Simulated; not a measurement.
Computed with r2SCAN-D4/def2-SVP. No frequencies were computed at this level.

Input:
```yaml
crystal:
  periodic: [false, false, false]
  atoms:
    - { symbol: Y, position_ang: [-0.172863, 0.515874, -0.663641] }
    - { symbol: O, position_ang: [1.691773, -0.057927, -0.884012] }
    - { symbol: H, position_ang: [2.346242, 0.478326, -0.412841] }
    - { symbol: O, position_ang: [-1.289401, -1.095979, -0.555728] }
    - { symbol: H, position_ang: [-0.920048, -1.879645, -0.988721] }
    - { symbol: O, position_ang: [-0.316217, 1.464618, 1.049944] }
    - { symbol: H, position_ang: [-1.13607, 1.305197, 1.540074] }
basis:
  gaussian: { orbitals: def2-svp }
hamiltonian:
  xc: r2scan
  dispersion: d4
relax:
  max_steps: 150
```

Output:

```
Functional definition: r2SCAN
892 factors; their error is unknown
mean field evaluation 1: about -7211.5477 eV, gradient 1.0e2 eV
mean field evaluation 2: about -7021.1482 eV, gradient 2.9e2 eV
mean field evaluation 4: about -7229.3793 eV, gradient 9.0e0 eV
mean field evaluation 8: about -7229.5906 eV, gradient 4.1e-2 eV
mean field evaluation 16: about -7229.5724 eV, gradient 1.3e-5 eV
mean field -7229.57243094 eV, -265.6818864567 hartree, gradient 1.3e-5 eV, S^2 0.000000; 0 other end points of the search recorded, 0 dependent functions left out
reference -7229.57245753 eV, -265.6818874339 hartree; 19, 19 occupied and 69, 69 virtual orbitals, 892 factors
relax step   1: F+E_penalty+E_count = -7229.59715641 eV  Δ(F+E_penalty+E_count) = +0.000e0 eV  max|allowed force component| = 2.121e0 eV/Å  Δτ_max = 0.0000 Å  (27 SCF iters, accepted)
these checks for a lower state are left out or cut short: starts, cluster_reference, orbital_swaps, neighbouring_geometries, increment
892 factors; their error is unknown
mean field -7229.82678000 eV, -265.6912336124 hartree, gradient 1.9e-5 eV, S^2 0.000000; 0 other end points of the search recorded, 0 dependent functions left out
reference -7229.82680665 eV, -265.6912345916 hartree; 19, 19 occupied and 69, 69 virtual orbitals, 892 factors
relax step   2: F+E_penalty+E_count = -7229.85102505 eV  Δ(F+E_penalty+E_count) = -2.539e-1 eV  max|allowed force component| = 1.948e0 eV/Å  Δτ_max = 0.1911 Å  (31 SCF iters, accepted)
these checks for a lower state are left out or cut short: starts, cluster_reference, orbital_swaps, neighbouring_geometries, increment
892 factors; their error is unknown
mean field evaluation 32: about -7230.2179 eV, gradient 1.7e-5 eV
mean field -7230.21785789 eV, -265.7056054596 hartree, gradient 1.7e-5 eV, S^2 0.000000; 0 other end points of the search recorded, 0 dependent functions left out
reference -7230.21788506 eV, -265.7056064581 hartree; 19, 19 occupied and 69, 69 virtual orbitals, 892 factors
relax step   3: F+E_penalty+E_count = -7230.24299080 eV  Δ(F+E_penalty+E_count) = -3.920e-1 eV  max|allowed force component| = 6.646e-1 eV/Å  Δτ_max = 0.2000 Å  (31 SCF iters, accepted)
these checks for a lower state are left out or cut short: starts, cluster_reference, orbital_swaps, neighbouring_geometries, increment
892 factors; their error is unknown
mean field -7230.35627290 eV, -265.7106921176 hartree, gradient 6.5e-6 eV, S^2 0.000000; 0 other end points of the search recorded, 0 dependent functions left out
reference -7230.35629999 eV, -265.7106931130 hartree; 19, 19 occupied and 69, 69 virtual orbitals, 892 factors
relax step   4: F+E_penalty+E_count = -7230.38186258 eV  Δ(F+E_penalty+E_count) = -1.389e-1 eV  max|allowed force component| = 2.682e-1 eV/Å  Δτ_max = 0.1998 Å  (32 SCF iters, accepted)
these checks for a lower state are left out or cut short: starts, cluster_reference, orbital_swaps, neighbouring_geometries, increment
892 factors; their error is unknown
mean field -7230.44028527 eV, -265.7137795154 hartree, gradient 1.2e-5 eV, S^2 0.000000; 0 other end points of the search recorded, 0 dependent functions left out
reference -7230.44031200 eV, -265.7137804975 hartree; 19, 19 occupied and 69, 69 virtual orbitals, 892 factors
relax step   5: F+E_penalty+E_count = -7230.46580064 eV  Δ(F+E_penalty+E_count) = -8.394e-2 eV  max|allowed force component| = 2.976e-1 eV/Å  Δτ_max = 0.2000 Å  (31 SCF iters, accepted)
these checks for a lower state are left out or cut short: starts, cluster_reference, orbital_swaps, neighbouring_geometries, increment
892 factors; their error is unknown
mean field -7230.48541437 eV, -265.7154379792 hartree, gradient 7.7e-6 eV, S^2 0.000000; 0 other end points of the search recorded, 0 dependent functions left out
reference -7230.48544071 eV, -265.7154389471 hartree; 19, 19 occupied and 69, 69 virtual orbitals, 892 factors
relax step   6: F+E_penalty+E_count = -7230.51080112 eV  Δ(F+E_penalty+E_count) = -4.500e-2 eV  max|allowed force component| = 6.482e-2 eV/Å  Δτ_max = 0.2000 Å  (32 SCF iters, accepted)
these checks for a lower state are left out or cut short: starts, cluster_reference, orbital_swaps, neighbouring_geometries, increment
892 factors; their error is unknown
mean field evaluation 64: about -7230.4863 eV, gradient 7.0e-6 eV
mean field -7230.48631546 eV, -265.7154710937 hartree, gradient 7.0e-6 eV, S^2 0.000000; 0 other end points of the search recorded, 0 dependent functions left out
reference -7230.48634177 eV, -265.7154720604 hartree; 19, 19 occupied and 69, 69 virtual orbitals, 892 factors
relax step   7: F+E_penalty+E_count = -7230.51169662 eV  Δ(F+E_penalty+E_count) = -8.955e-4 eV  max|allowed force component| = 5.979e-2 eV/Å  Δτ_max = 0.0267 Å  (27 SCF iters, accepted)
these checks for a lower state are left out or cut short: starts, cluster_reference, orbital_swaps, neighbouring_geometries, increment
892 factors; their error is unknown
mean field -7230.49148772 eV, -265.7156611706 hartree, gradient 1.5e-5 eV, S^2 0.000000; 0 other end points of the search recorded, 0 dependent functions left out
reference -7230.49151393 eV, -265.7156621338 hartree; 19, 19 occupied and 69, 69 virtual orbitals, 892 factors
relax step   8: F+E_penalty+E_count = -7230.51681564 eV  Δ(F+E_penalty+E_count) = -5.119e-3 eV  max|allowed force component| = 8.810e-3 eV/Å  Δτ_max = 0.1152 Å  (27 SCF iters, accepted)
these checks for a lower state are left out or cut short: starts, cluster_reference, orbital_swaps, neighbouring_geometries, increment
892 factors; their error is unknown
mean field -7230.49182034 eV, -265.7156733941 hartree, gradient 4.6e-6 eV, S^2 0.000000; 0 other end points of the search recorded, 0 dependent functions left out
reference -7230.49184654 eV, -265.7156743571 hartree; 19, 19 occupied and 69, 69 virtual orbitals, 892 factors
relax step   9: F+E_penalty+E_count = -7230.51710946 eV  Δ(F+E_penalty+E_count) = -2.938e-4 eV  max|allowed force component| = 8.639e-2 eV/Å  Δτ_max = 0.0884 Å  (28 SCF iters, accepted)
these checks for a lower state are left out or cut short: starts, cluster_reference, orbital_swaps, neighbouring_geometries, increment
892 factors; their error is unknown
mean field -7230.49135896 eV, -265.7156564387 hartree, gradient 1.4e-5 eV, S^2 0.000000; 0 other end points of the search recorded, 0 dependent functions left out
reference -7230.49138515 eV, -265.7156574013 hartree; 19, 19 occupied and 69, 69 virtual orbitals, 892 factors
relax step  10: F+E_penalty+E_count = -7230.51666775 eV  Δ(F+E_penalty+E_count) = +4.417e-4 eV  max|allowed force component| = 1.867e-1 eV/Å  Δτ_max = 0.0109 Å  (28 SCF iters, rejected (line search))
these checks for a lower state are left out or cut short: starts, cluster_reference, orbital_swaps, neighbouring_geometries, increment
892 factors; their error is unknown
mean field -7230.49230020 eV, -265.7156910285 hartree, gradient 1.5e-5 eV, S^2 0.000000; 0 other end points of the search recorded, 0 dependent functions left out
reference -7230.49232640 eV, -265.7156919914 hartree; 19, 19 occupied and 69, 69 virtual orbitals, 892 factors
relax step  11: F+E_penalty+E_count = -7230.51761477 eV  Δ(F+E_penalty+E_count) = -5.053e-4 eV  max|allowed force component| = 1.287e-2 eV/Å  Δτ_max = 0.0053 Å  (28 SCF iters, accepted)
these checks for a lower state are left out or cut short: starts, cluster_reference, orbital_swaps, neighbouring_geometries, increment
892 factors; their error is unknown
mean field evaluation 96: about -7230.4924 eV, gradient 1.2e-5 eV
mean field -7230.49237526 eV, -265.7156937871 hartree, gradient 1.5e-5 eV, S^2 0.000000; 0 other end points of the search recorded, 0 dependent functions left out
reference -7230.49240146 eV, -265.7156947498 hartree; 19, 19 occupied and 69, 69 virtual orbitals, 892 factors
relax step  12: F+E_penalty+E_count = -7230.51769263 eV  Δ(F+E_penalty+E_count) = -7.786e-5 eV  max|allowed force component| = 5.932e-4 eV/Å  Δτ_max = 0.0067 Å  (27 SCF iters, accepted)
892 factors; their error is unknown
mean field -7230.49237526 eV, -265.7156937871 hartree, gradient 1.5e-5 eV, S^2 0.000000; 1 other end points of the search recorded, 0 dependent functions left out
reference -7230.49240146 eV, -265.7156947498 hartree; 19, 19 occupied and 69, 69 virtual orbitals, 892 factors
Total energy: -7230.51771882 eV, -265.7166251459 hartree
Atom 0 at     0.028900     0.103328    -0.130499 Å, force    -0.000059     0.000284     0.000075 eV/Å
Atom 1 at     1.970102     0.331318    -0.690886 Å, force     0.000065    -0.000361    -0.000275 eV/Å
Atom 2 at     2.884673     0.439190    -0.954855 Å, force    -0.000079    -0.000250    -0.000128 eV/Å
Atom 3 at    -1.076232    -1.425739    -0.889074 Å, force    -0.000074     0.000326     0.000285 eV/Å
Atom 4 at    -1.598015    -2.145574    -1.245929 Å, force     0.000484     0.000156    -0.000016 eV/Å
Atom 5 at    -0.806929     1.406421     1.187668 Å, force     0.000256     0.000117    -0.000011 eV/Å
Atom 6 at    -1.199083     2.021519     1.808650 Å, force    -0.000593    -0.000272     0.000070 eV/Å
Dipole moment:     0.000239     0.000254     0.000602 e Å
```

Cost: roughly 50 core-seconds.
